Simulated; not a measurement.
The numbers below are computed, except where a source is named.
All-electron atom: the dubnium ion Db2+ in [Rn] 5f14 6d2 7s1.

Level of theory: Dirac Kohn-Sham, BLYP, spin-unpolarised, spherical densities, point nucleus; open shells are shared between the two j in proportion to 2j + 1 (a radial shooting solver on a logarithmic mesh with Libxc functionals).

Energy parts (hartree):
| part | energy |
|---|---|
| total | -39793.7681 |
| kinetic | 53911.2955 |
| electron-nucleus | -107500.8430 |
| Hartree | 14415.4291 |
| exchange-correlation | -619.6497 |

Orbitals (lengths in bohr, moments of r in powers of bohr; r(max) is where P^2 peaks):
1s1/2: occ. 2; eigenvalue (hartree) -5947.670; r(max) 0.006165
2s1/2: occ. 2; eigenvalue (hartree) -1172.357; r(max) 0.03895
2p1/2: occ. 2; eigenvalue (hartree) -1133.871; r(max) 0.02651
2p3/2: occ. 4; eigenvalue (hartree) -854.7522; r(max) 0.03734
3s1/2: occ. 2; eigenvalue (hartree) -308.3471; r(max) 0.1112
3p1/2: occ. 2; eigenvalue (hartree) -291.1220; r(max) 0.1021
3p3/2: occ. 4; eigenvalue (hartree) -224.6080; r(max) 0.1232
3d3/2: occ. 4; eigenvalue (hartree) -199.3437; r(max) 0.09369
3d5/2: occ. 6; eigenvalue (hartree) -187.1478; r(max) 0.09903
4s1/2: occ. 2; eigenvalue (hartree) -84.97916; r(max) 0.2464
4p1/2: occ. 2; eigenvalue (hartree) -76.98427; r(max) 0.2416
4p3/2: occ. 4; eigenvalue (hartree) -58.53625; r(max) 0.2810
4d3/2: occ. 4; eigenvalue (hartree) -46.50024; r(max) 0.2672
4d5/2: occ. 6; eigenvalue (hartree) -43.34437; r(max) 0.2777
4f5/2: occ. 6; eigenvalue (hartree) -27.49092; r(max) 0.2295
4f7/2: occ. 8; eigenvalue (hartree) -26.58971; r(max) 0.2340
5s1/2: occ. 2; eigenvalue (hartree) -20.84878; r(max) 0.4964
5p1/2: occ. 2; eigenvalue (hartree) -17.47056; r(max) 0.5048
5p3/2: occ. 4; eigenvalue (hartree) -12.47861; r(max) 0.5815
5d3/2: occ. 4; eigenvalue (hartree) -7.68251; r(max) 0.6089
5d5/2: occ. 6; eigenvalue (hartree) -6.95834; r(max) 0.6320
5f5/2: occ. 6; eigenvalue (hartree) -1.54698; r(max) 0.7161
5f7/2: occ. 8; eigenvalue (hartree) -1.42435; r(max) 0.7312
6s1/2: occ. 2; eigenvalue (hartree) -3.71238; r(max) 1.022
6p1/2: occ. 2; eigenvalue (hartree) -2.64704; r(max) 1.095
6p3/2: occ. 4; eigenvalue (hartree) -1.80491; r(max) 1.308
6d3/2: occ. 0.8; eigenvalue (hartree) -0.71533; r(max) 1.706
6d5/2: occ. 1.2; eigenvalue (hartree) -0.66096; r(max) 1.810
7s1/2: occ. 1; eigenvalue (hartree) -0.76201; r(max) 2.472
7p1/2: occ. 0; eigenvalue (hartree) -0.54886; r(max) 2.899
7p3/2: occ. 0; eigenvalue (hartree) -0.44878; r(max) 3.478

The highest occupied level is 6d5/2 at -17.986 eV. Summed over all electrons, <r^2> = 60.42 bohr^2, which gives a Langevin (diamagnetic) susceptibility term of -47.9 x 10^-6 cm^3/mol. The density falls to 0.001 e/bohr^3 at r = 4.13 bohr. For comparison, the ionisation energy in NIST's Atomic Spectra Database is 23 eV (theoretical). In exact Kohn-Sham theory the highest level is minus the ionisation energy, but local and semilocal functionals leave it too shallow, through self-interaction and a potential that decays too fast; potentials with the right tail come closer.

Beside tabulated values, note that spin-unpolarised runs miss the spin-polarisation part of the exchange energy of open shells.

Time and hardware: the run behind this took 0.21 s of wall time on one thread (processor not recorded).
